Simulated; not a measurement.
Reactions of CH6GeSe, SMILES `[CH3][GeH2][SeH]`.

Isolated molecules relaxed with PBE0-D4/def2-TZVP; ΔE leaves out vibrations. CBS: MP2 limit from def2 TZ/QZ plus the TZ coupled-cluster correction, frozen cores. This one scheme is used for every species. Functionals use def2-TZVPP. No spin–orbit coupling; open shells (•) take unrestricted orbitals. For Ge, Se outer-core shells are correlated without core-valence functions, which leaves a few kJ/mol of doubt a bond. Scalar relativity is left out up to krypton. Each species was taken in one conformer, which may not be the lowest.

| reaction | r2SCAN-D4 (kJ/mol) | PBE-D4 (kJ/mol) | HF/CBS(def2) (kJ/mol) |
| --- | --- | --- | --- |
| `[CH3][GeH2][SeH]` + `F[C](F)F`• → `[CH3][GeH][SeH]`• + `FC(F)F` | -101 | -110 | -87 |
| `[CH3][GeH2][SeH]` + `C[SiH2]O` → `C[SiH2][O][GeH2][CH3]` + H₂Se | 18 | 25 | 6 |
| `[CH3][GeH2][SeH]` + CH₃NH₂ → `C[NH][GeH2][CH3]` + H₂Se | 64 | 66 | 64 |
| `[CH3][GeH2][SeH]` + `C=O` → `O=[CH][GeH2][SeH]` + CH₄ | -3 | -6 | 12 |
| `[CH3][GeH2][SeH]` + CH₃SH → `[CH3][GeH2][CH2]S` + H₂Se | 78 | 76 | 90 |
| `[CH3][GeH2][SeH]` + `OBO` → `[CH3][GeH2][B](O)O` + H₂Se | 83 | 77 | 104 |

Give the CCSD(T)/CBS values in the same order. (An estimate is asked.)

The program gave: -108, 16, 60, 7, 73, 84 kJ/mol.

Largest T1 diagnostic: 0.015, for `C=O`.

Wall-clock times of runs on species here: PBE0-D4/def2-TZVP vibrational analysis (12 runs), 1.7 s to 3.3 min each. They ran on 2 to 4 threads of various AMD EPYC, Arm Neoverse and Intel Xeon processors (where recorded). Some shared hosts; development build.
